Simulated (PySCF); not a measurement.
Ground-state electric properties of a mixed set of molecules.

All values: PBE0/pcSseg-1 (PySCF) at PBE0-D3(BJ)/def2-SVP geometries, gas phase, one conformer each. The calculation is non-relativistic, for gallium too.

Task: Rank by the lowest Hirshfeld charge on any atom, lowest value first.
A. `Cc1pcpc(Cl)p1`
B. `CC(C)(C)[SiH2][SiH2][SiH2][SiH3]`
C. `CC(C)(C)[SiH]1OCCO1`
D. `CO[SiH](OC)C1CCC1`
E. `[O+]1(CCCC1)[GaH2-][NH][SiH3]`
F. `O=C(O)[SiH]1N[SiH2]N1`

Result: E (-0.371 e), F (-0.338 e), C (-0.245 e), D (-0.234 e), A (-0.169 e), B (-0.116 e).

Task: Rank by dipole moment, lowest first.
A. `[CH3:1][O:2][SiH:3]([O:4][CH3:5])[CH:6]1[CH2:7][CH2:8][CH2:9]1` with C1–O2–Si3–O4 -54°, O2–Si3–O4–C5 172°, O2–Si3–C6–C7 -46°, Si3–C6–C7–C8 138°, C6–C7–C8–C9 -18°, C7–C8–C9–C6 18°, Si3–C6–C9–C8 -140°
B. `[SiH3:1][NH:2][GaH2-:3][O+:4]1[CH2:5][CH2:6][CH2:7][CH2:8]1` with Si1–N2–Ga3–O4 87°, N2–Ga3–O4–C5 13°, Ga3–O4–C5–C6 -106°, O4–C5–C6–C7 -12°, C5–C6–C7–C8 -12°, C6–C7–C8–O4 32°
C. `[CH3:1][C:2]([CH3:3])([CH3:4])[SiH:5]1[O:6][CH2:7][CH2:8][O:9]1` with C2–Si5–O6–C7 -131°, Si5–O6–C7–C8 27°, O6–C7–C8–O9 -34°, C7–C8–O9–Si5 25°
D. `Clc1pcpc(C)p1`

Result: C (0.88 D), A (1.15 D), D (1.96 D), B (3.98 D).

Task: Rank by the highest IAO charge on any atom, lowest value first.
A. `CO[SiH](OC)C1CCC1`
B. `C(O)([SiH]1N[SiH2]N1)=O`
C. `CC(C)(C)[SiH2][SiH2][SiH2][SiH3]`
D. `[SiH3][NH][GaH2-][O+]1CCCC1`
E. `Cc1pcpc(Cl)p1`
F. `O1CCO[SiH]1C(C)(C)C`

Result: C (+0.436 e), E (+0.453 e), D (+0.719 e), B (+1.109 e), F (+1.284 e), A (+1.302 e).

All values together:

```
                          SMILES      formula  μ (D)  HOMO (eV)  LUMO (eV)  lowest IAO charge (e)  highest IAO charge (e)  lowest Hirshfeld charge (e)  highest Hirshfeld charge (e)
     [SiH3][NH][GaH2-][O+]1CCCC1  C4H14GaNOSi   3.98      -6.84       0.69             -0.907 (N)             +0.719 (Si)                   -0.371 (N)                   +0.347 (Ga)
                   Cc1pcpc(Cl)p1     C4H4ClP3   1.96      -7.31      -2.72             -0.633 (C)              +0.453 (P)                   -0.169 (C)                    +0.117 (P)
CC(C)(C)[SiH2][SiH2][SiH2][SiH3]     C4H18Si4   1.18      -7.58      -0.21             -0.404 (C)             +0.436 (Si)                   -0.116 (C)                   +0.233 (Si)
               CO[SiH](OC)C1CCC1    C6H14O2Si   1.15      -7.44       1.14             -0.641 (O)             +1.302 (Si)                   -0.234 (O)                   +0.452 (Si)
           O=C(O)[SiH]1N[SiH2]N1   CH6N2O2Si2   1.81      -7.27      -1.07             -0.954 (N)             +1.109 (Si)                   -0.338 (N)                   +0.420 (Si)
             CC(C)(C)[SiH]1OCCO1    C6H14O2Si   0.88      -7.50       1.07             -0.644 (O)             +1.284 (Si)                   -0.245 (O)                   +0.460 (Si)
```

Conformers: `[SiH3:1][NH:2][GaH2-:3][O+:4]1[CH2:5][CH2:6][CH2:7][CH2:8]1` with Si1–N2–Ga3–O4 87°, N2–Ga3–O4–C5 13°, Ga3–O4–C5–C6 -106°, O4–C5–C6–C7 -12°, C5–C6–C7–C8 -12°, C6–C7–C8–O4 32°; `[CH3:1][C:2]([CH3:3])([CH3:4])[SiH2:5][SiH2:6][SiH2:7][SiH3:8]` with C2–Si5–Si6–Si7 -165°, Si5–Si6–Si7–Si8 -54°; `[CH3:1][O:2][SiH:3]([O:4][CH3:5])[CH:6]1[CH2:7][CH2:8][CH2:9]1` with C1–O2–Si3–O4 -54°, O2–Si3–O4–C5 172°, O2–Si3–C6–C7 -46°, Si3–C6–C7–C8 138°, C6–C7–C8–C9 -18°, C7–C8–C9–C6 18°, Si3–C6–C9–C8 -140°; `[O:1]=[C:2]([OH:3])[SiH:4]1[NH:5][SiH2:6][NH:7]1` with O1–C2–O3–H 0°, O1–C2–Si4–N5 136°; `[CH3:1][C:2]([CH3:3])([CH3:4])[SiH:5]1[O:6][CH2:7][CH2:8][O:9]1` with C2–Si5–O6–C7 -131°, Si5–O6–C7–C8 27°, O6–C7–C8–O9 -34°, C7–C8–O9–Si5 25°.

Cost: 6 timed runs behind this (PBE0/pcSseg-1 NMR shielding; inputs of 12 to 26 atoms) needed 24 s to 1.9 min of wall time each (median 53 s), on one thread of various Arm Neoverse processors. The hosts were shared with other jobs.
